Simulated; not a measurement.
Reactions of `C[SiH2][SiH](F)F`.

Gas-phase electronic energies from the program, PBE0-D4/def2-TZVP geometries. CCSD(T)/CBS is the MP2 limit (def2-TZVPP, def2-QZVPP) plus CCSD(T) − MP2 in def2-TZVPP, frozen cores. This one scheme is used for every species. For Br, Ge outer-core shells are correlated without core-valence functions, which leaves a few kJ/mol of doubt a bond. Scalar relativity is left out up to krypton. One conformer a species, not always the lowest.

Q: Order these by ΔE at CCSD(T)/CBS, lowest first. (Estimate.)
A. `C[SiH2][SiH](F)F` + `S[S][GeH3]` → `CS[S][GeH3]` + `F[SiH](F)[SiH3]`
B. `C[SiH2][SiH](F)F` + `C=C[SiH2]S` → `C=C[SiH2]S[SiH](F)F` + `C[SiH3]`
C. `C[SiH2][SiH](F)F` + H₂O → `O[SiH](F)F` + `C[SiH3]`
D. `C[SiH2][SiH](F)F` + `CC(=O)O` → `C[SiH2]OC(C)=O` + `F[SiH2]F`
E. `C[SiH2][SiH](F)F` + `BO` → `C[SiH2]BO` + `F[SiH2]F`
F. `C[SiH2][SiH](F)F` + H–F → `C[SiH2]F` + `F[SiH2]F`
G. `C[SiH2][SiH](F)F` + HBr → `F[SiH](F)Br` + `C[SiH3]`
H. `C[SiH2][SiH](F)F` + `CC(N)N` → `CNC(C)N` + `F[SiH](F)[SiH3]`

A: F (-35.4 kcal/mol), C (-32.2 kcal/mol), G (-26.4 kcal/mol), D (-24.1 kcal/mol), B (-20.5 kcal/mol), E (+3.2 kcal/mol), A (+8.4 kcal/mol), H (+16.9 kcal/mol).

Largest T1 diagnostic: 0.015, for `CC(=O)O`.

Wall times of runs on species here: PBE0-D4/def2-TZVP vibrational analysis (18 runs), 0.8 s to 4.3 min each. They ran on 2 to 4 threads of various AMD EPYC, Arm Neoverse and Intel Xeon processors (where recorded). Some shared hosts; development build.
